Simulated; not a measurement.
Reaction (redistribution): `C[SiH](S)CF` + `B[SiH]([SiH3])Cl` → `B[SiH](C)S` + `FC[SiH]([SiH3])Cl`

Computed with an electronic-structure code on PBE0-D4/def2-TZVP structures; ΔE is electronic, products minus reactants. CCSD(T)/CBS is the MP2 limit (def2-TZVPP, def2-QZVPP) plus CCSD(T) − MP2 in def2-TZVPP, frozen cores. Functionals use def2-TZVPP. Each species was taken in one conformer, which may not be the lowest.

Q: Is it downhill or uphill in electronic energy at CCSD(T)/CBS, and by how much? (Estimate.)

A: Computed: Uphill: ΔE = +12.0 kJ/mol.

Q: What do these levels give: PBE-D4, r2SCAN-D4, PBE0, CCSD/def2-TZVPP, MP2/def2-QZVPP, CCSD/CBS(def2)? (Estimate.)

A: The calculation gave: PBE-D4 15.3, r2SCAN-D4 15.5, PBE0 13.5, CCSD/def2-TZVPP 11.2, MP2/def2-QZVPP 12.2, CCSD/CBS(def2) 11.2 kJ/mol.

Largest T1 diagnostic among the species: 0.012.

In def2-TZVPP, CCSD(T) changes the Hartree–Fock value by +3.9 kJ/mol (the triples alone add +0.8 kJ/mol) and MP2 changes it by +4.2 kJ/mol.

Wall-clock times of runs on species here (10 to 12 atoms): PBE-D4/def2-TZVPP single point (4 runs), 1.1 to 7 s each; CCSD(T)/def2-TZVPP single point (4 runs), 52 s to 13 min each. They ran on 2 to 4 threads of various AMD EPYC and Arm Neoverse processors. The hosts were shared, and the program was a development build.
